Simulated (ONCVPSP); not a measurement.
# Pseudopotential generation for curium: ONCV, LDA (Perdew-Zunger), fully relativistic.

| Item | Value |
| --- | --- |
| Element | curium |
| Generator | ONCVPSP 4.0.1 |
| Type | optimised norm-conserving Vanderbilt (ONCV) |
| Functional | LDA (Perdew-Zunger) |
| Relativity | fully relativistic |
| Frozen core | [Xe] 4f14 5d10 |
| Valence charge | 18 |
| Reference configuration | 5f6.5 6s2 6p6 6d1.5 7s2 |
| Partial waves | 6s+7s: rc 2.00 bohr, ncon 4, nbas 7, qcut 4.6 1/bohr, 2 projectors; 6p: rc 2.05 bohr, ncon 4, nbas 9, qcut 7.1 1/bohr, 2 projectors, debl 3.7 Ha; 6d: rc 2.75 bohr, ncon 4, nbas 8, qcut 3.4 1/bohr, 2 projectors, debl 1.9 Ha; 5f: rc 1.10 bohr, ncon 4, nbas 7, qcut 9.7 1/bohr, local |
| Local potential | the f channel |
| Core correction | none |

Open shells are filled in proportion to 2j + 1.

* Cutoffs needed: 151 Ha and 175 Ha (the cutoffs (Ha) at which the residual kinetic energy of the hardest occupied pseudo-wave falls to 1 and 0.1 mHa per electron)
* Ghost test: ghosts flagged at negative energy: s at -433.7 eV, p3/2 at -117.4 eV, p1/2 at -32.8 eV; GHOST(+) flagged for d5/2 at 61.6 eV, d3/2 at 101.0 eV; a true bound ghost makes a file unfit for plane-wave use
* Configuration tests: 1 of 4 tests not solved or not reliable

Run time: the ONCVPSP run behind this needed 11 s of wall time on one thread (processor not recorded).
